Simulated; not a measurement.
A set of 12 reactions (silylene extrusion), with CCSD(T)/CBS values in kJ/mol:

| reaction | ΔE |
| --- | --- |
| `C[Si](N)(O)S` → CH₃OH + `N[Si]S` | 332.7 |
| `C[Si](N)(O)S` → CH₃NH₂ + `O[Si]S` | 301.6 |
| `C[Si](N)(O)S` → `C[Si]O` + `NS` | 426.8 |
| `CBC[SiH2]S` → `CBCS` + `[SiH2]` | 346.8 |
| `[NH2][Zn][SiH2]F` → `F[SiH]` + `[NH2][ZnH]` | 217.8 |
| `N[SiH2]N1C[SiH2]1` → `C1N[SiH2]1` + `N[SiH]` | 241.1 |
| `F[SiH](S)[O][GaH2]` → `[OH][GaH2]` + `F[Si]S` | 292.0 |
| `O[SiH2][SiH](F)F` → `F[Si]F` + `O[SiH3]` | 120.8 |
| `C[Si](C)(C)[O][Sn]([F])([F])[F]` → `C[O][Sn]([F])([F])[F]` + `C[Si]C` | 462.7 |
| `C[Si](N)(O)S` → `N[Si]O` + CH₃SH | 263.6 |
| `CBC[SiH2]S` → `CBC` + `[SiH]S` | 180.6 |
| `C[SiH2][O][GaH2]` → `C[O][GaH2]` + `[SiH2]` | 443.6 |

Computed with an electronic-structure code on PBE0-D4/def2-TZVP structures; ΔE is electronic, products minus reactants. CCSD(T)/CBS adds triple-zeta CCSD(T) − MP2 to the extrapolated MP2 energy (def2 sets, frozen cores). This one scheme is used for every species. DFT in def2-TZVPP. def2 core potentials past Kr. For Ga, Sn outer-core shells are correlated without core-valence functions, which leaves a few kJ/mol of doubt a bond. Scalar relativity is left out up to krypton. Each species was taken in one conformer, which may not be the lowest. Close contacts that the SMILES don't draw, and that count in the energies: S···B 2.15 Å in `CBCS`; Ga···S 2.65 Å in `F[SiH](S)[O][GaH2]`.

**Question.** Give the mean, mean absolute and largest difference (level minus CCSD(T)/CBS, kJ/mol) for: r2SCAN-D4, PBE0-D4, ωB97M-V, B2PLYP, r2SCAN, HF/def2-TZVPP, MP2/def2-TZVPP, SCS-MP2/def2-TZVPP, CCSD(T)/def2-TZVPP, HF/def2-QZVPP, SCS-MP2/def2-QZVPP, HF/CBS(def2), MP2/CBS(def2), CCSD/CBS(def2). (An estimate is asked.)

**Answer.** Computed: 
```csv
level,mean,mean absolute,largest
r2SCAN-D4,13.0,13.0,18.7
PBE0-D4,3.9,5.0,16.2
ωB97M-V,-8.7,8.7,-16.0
B2PLYP,-12.6,12.6,-16.8
r2SCAN,9.8,9.8,16.8
HF/def2-TZVPP,-11.5,11.5,-21.0
MP2/def2-TZVPP,12.5,12.5,19.2
SCS-MP2/def2-TZVPP,-0.5,3.0,-6.0
CCSD(T)/def2-TZVPP,-7.0,7.0,-10.2
HF/def2-QZVPP,-11.1,11.5,-20.4
SCS-MP2/def2-QZVPP,4.2,4.5,9.9
HF/CBS(def2),-11.0,11.5,-20.4
MP2/CBS(def2),19.6,19.6,28.3
CCSD/CBS(def2),-1.2,1.2,-2.7
```

The largest T1 diagnostic in the set is 0.016, for `[SiH]S` (customary mark 0.02).

CCSD(T)/CBS is a level of theory with its own doubt, and the functionals carry their triple-zeta basis error, so these figures describe this set and don't rank the functionals.

Wall times of runs on species here (3 to 18 atoms): PBE0-D4/def2-TZVPP single point (31 runs), 0.25 to 6.5 s each on 2 to 4 threads, plus one NVIDIA H100 GPU for one of the runs; wB97M-V/def2-TZVPP single point (31 runs), 0.85 to 22 s each on 2 to 4 threads, plus one NVIDIA H100 GPU for one of the runs; CCSD(T)/def2-TZVPP single point (29 runs), 0.35 s to 17 min each on 2 to 4 threads, plus one NVIDIA H100 GPU for one of the runs; PBE0-D4/def2-TZVP vibrational analysis (29 runs), 0.9 s to 4.5 min each on 2 to 4 threads. They ran on various AMD EPYC, Arm Neoverse and Intel Xeon processors (where recorded). Some hosts and some GPUs were shared, and the program was a development build.
